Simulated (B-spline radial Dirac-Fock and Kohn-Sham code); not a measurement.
# Magnetic form factor of the 4d shell of Lr⁶⁶⁺

System: the Lr⁶⁶⁺ ion, 1s2 2s2 2p6 3s2 3p6 3d10 4s2 4p6 4d1.

The run's input, task.json:

```json
{"items": [{
  "Z": 103,
  "q": 66,
  "cfg": [[1, 0, 2], [2, 0, 2], [2, 1, 6], [3, 0, 2], [3, 1, 6], [3, 2, 10], [4, 0, 2], [4, 1, 6], [4, 2, 1]],
  "A": 266,
  "rrms": 5.9465,
  "do": ["scatter"],
  "s": [0.0, 0.05, 0.1, 0.15, 0.2, 0.25, 0.3, 0.35, 0.4, 0.45, 0.5, 0.6, 0.7, 0.8, 0.9, 1.0, 1.1, 1.2, 1.4, 1.6, 1.8, 2.0, 2.5, 3.0, 3.5, 4.0, 5.0, 6.0],
  "pz": [0, 0.1, 0.2, 0.3, 0.4, 0.5, 0.6, 0.8, 1.0, 1.2, 1.4, 1.6, 1.8, 2.0, 2.5, 3.0, 4.0, 5.0, 7.0, 10.0, 15.0, 20.0, 30.0, 40.0, 60.0, 100.0],
  "hv_scatter": [1000, 2000, 10000, 17479.3, 20000, 30000, 200000, 1000000]
}]}
```

Command: `python xray_run.py task.json out`

Method: relativistic Hartree-Fock (Dirac-Fock) wave functions, averaged over the configuration. Computed with a radial atomic solver. ⟨j_K⟩ is the integral of the 4d radial density with the spherical Bessel function j_K(4πsr), s = sin θ/λ.

```tsv
s (Å⁻¹)	⟨j0⟩	⟨j2⟩	⟨j4⟩
0	1.0000	0.0000	0.0000
0.05	0.9986	0.0006	0.0000
0.1	0.9944	0.0023	0.0000
0.15	0.9873	0.0051	0.0000
0.2	0.9776	0.0089	0.0000
0.25	0.9651	0.0138	0.0001
0.3	0.9502	0.0197	0.0001
0.35	0.9327	0.0266	0.0003
0.4	0.9129	0.0343	0.0004
0.45	0.8909	0.0427	0.0007
0.5	0.8668	0.0518	0.0010
0.6	0.8133	0.0718	0.0021
0.7	0.7537	0.0934	0.0037
0.8	0.6897	0.1157	0.0060
0.9	0.6227	0.1379	0.0092
1	0.5545	0.1592	0.0133
1.1	0.4864	0.1789	0.0184
1.2	0.4200	0.1963	0.0244
1.4	0.2968	0.2224	0.0390
1.6	0.1924	0.2348	0.0563
```

Radial moments of the shell: ⟨r²⟩ = 0.07684, ⟨r⁴⟩ = 0.008584, ⟨r⁶⟩ = 0.001244 in powers of bohr.
